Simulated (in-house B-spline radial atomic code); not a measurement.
Radial electron density of Mt, [Rn] 5f14 6d7 7s2. Method: scalar-relativistic (X2C) CAM-B3LYP, spin-polarised, spherical fractional occupations, Fermi nucleus of rms radius 6.01962 fm. Calculated with a B-spline radial code for spherical atoms.

Caution: exact exchange at fractional occupations of open shells leaves self-interaction of up to several eV.

One-electron X2C: radii and densities carry no picture-change correction, so inner-shell <1/r> comes out high (for 1s by about 2 % at Z = 33, 5 % at 54, 10 % at 75, 30 % at 118) and <r> low.

Columns: r (bohr), 4πr²n(r) (electrons per bohr), bar.

```
0.000183    20.61 ####
0.000231    26.59 #####
0.000291    33.71 #######
0.000367    42.25 ########
0.000463    52.43 ##########
0.000584    64.38 #############
0.000736    78.21 ###############
0.000927     93.9 ##################
 0.00117    111.5 ######################
 0.00147    129.9 #########################
 0.00186    149.2 #############################
 0.00234      167 ################################
 0.00295    181.8 ###################################
 0.00372    191.3 #####################################
 0.00468    193.1 #####################################
  0.0059    186.3 ####################################
 0.00744    171.9 #################################
 0.00938    154.8 ##############################
  0.0118    143.7 ############################
  0.0149    147.8 #############################
  0.0188    171.3 #################################
  0.0237    204.9 ########################################
  0.0298    226.6 ############################################
  0.0376    218.2 ##########################################
  0.0474    188.6 #####################################
  0.0597    176.9 ##################################
  0.0753    203.2 #######################################
  0.0949    224.5 ############################################
    0.12    192.4 #####################################
   0.151    151.8 #############################
    0.19    161.8 ###############################
   0.239    169.8 #################################
   0.302    118.7 #######################
    0.38    72.56 ##############
    0.48    69.22 #############
   0.604    64.36 ############
   0.762    44.45 #########
    0.96    28.11 #####
    1.21     17.9 ###
    1.53    10.66 ##
    1.92    6.196 #
    2.42    3.457 #
    3.05    1.694 
    3.85   0.6477 
    4.85   0.1814 
    6.11  0.03408 
    7.71  0.00394 
    9.71 0.0002859
```

On this grid the curve has 4 maxima, near 0.00468, 0.0298, 0.0949, 0.239 bohr.

The 6d down radial function P(r) = rR(r), positive near the nucleus:

```json
{"r (bohr)": "0.00468", "P": "0.001256"}
{"r (bohr)": "0.00744", "P": "0.003899"}
{"r (bohr)": "0.0118", "P": "0.01161"}
{"r (bohr)": "0.0188", "P": "0.03243"}
{"r (bohr)": "0.0298", "P": "0.07837"}
{"r (bohr)": "0.0474", "P": "0.15"}
{"r (bohr)": "0.0753", "P": "0.1777"}
{"r (bohr)": "0.12", "P": "0.01588"}
{"r (bohr)": "0.19", "P": "-0.2326"}
{"r (bohr)": "0.302", "P": "-0.04626"}
{"r (bohr)": "0.48", "P": "0.3597"}
{"r (bohr)": "0.762", "P": "-0.0163"}
{"r (bohr)": "1.21", "P": "-0.6678"}
{"r (bohr)": "1.92", "P": "-0.709"}
{"r (bohr)": "3.05", "P": "-0.3961"}
{"r (bohr)": "4.85", "P": "-0.1409"}
{"r (bohr)": "7.71", "P": "-0.0281"}
```

Timing: the calculation behind this took 2.9 s of wall time on one thread (processor not recorded).
